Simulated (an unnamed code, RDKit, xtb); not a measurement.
Species: hydrogen bromide with 1 H2O, sum formula H3OBr, charge 0, multiplicity 1. SMILES: Br.O

Atoms: Br1, H2, O3, H4, H5. Bonds: Br1-H2, O3-H4, O3-H5.

Optimised bond lengths (Å) and angles (degrees) at several levels: GFN-FF with xtb; UFF with RDKit; HF/def2-TZVP with the unnamed code; SVWN5/def2-TZVP with the unnamed code; MP2/def2-TZVP with the unnamed code.

| coordinate | GFN-FF | UFF | HF/def2-TZVP | SVWN5/def2-TZVP | MP2/def2-TZVP |
|---|---|---|---|---|---|
| Br1-H2 | 1.452 | 1.529 | 1.415 | 1.496 | ___ |
| O3-H4 | 0.971 | 0.990 | 0.942 | 0.975 | ___ |
| H4-O3-H5 | 106.2 | 104.5 | 107.0 | 106.6 | ___ |

Complete the blanks.


- Br1-H2, MP2/def2-TZVP: 1.434
- O3-H4, MP2/def2-TZVP: 0.964
- H4-O3-H5, MP2/def2-TZVP: 105.3
